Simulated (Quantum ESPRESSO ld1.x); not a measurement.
U86+, configuration [He] 2s2 2p2 (the NIST ground configuration). All-electron calculation, scalar-relativistic Kohn-Sham, LDA (Slater exchange, Perdew-Zunger correlation), spin-polarised, spherical densities, point nucleus; open shells are filled with parallel spins first. Program: ld1.x of Quantum ESPRESSO 7.5.

Radial electron density D(r) = 4 pi r^2 rho(r):

```
   r/bohr * D(r) (the largest magnitude, 125, reaches the edge; | marks zero)
0.0005455 |   *
0.0006557 |    *
0.0007945 |      *
 0.000955 |        *
 0.001148 |          *
  0.00138 |             *
 0.001672 |                 *
  0.00201 |                     *
 0.002416 |                          *
 0.002904 |                               *
 0.003518 |                                     *
 0.004229 |                                           *
 0.005083 |                                                *
 0.006159 |                                                    *
 0.007404 |                                                      *
 0.008899 |                                                      *
   0.0107 |                                                  *
  0.01296 |                                            *
  0.01558 |                                      *
  0.01873 |                               *
  0.02251 |                            *
  0.02727 |                           *
  0.03278 |                              *
  0.03941 |                                *
  0.04737 |                                *
   0.0574 |                           *
  0.06899 |                   *
  0.08293 |          *
   0.1005 |   *
   0.1208 |*
   0.1452 *
   0.1745 *
```

D(r) has 2 maxima, at r = 0.00783, 0.0427 bohr, and minima at 0.0252 bohr, inside which lie 2.16 electrons.

Time and hardware: the calculation behind this took 0.54 s (wall time) on one thread (processor not recorded).
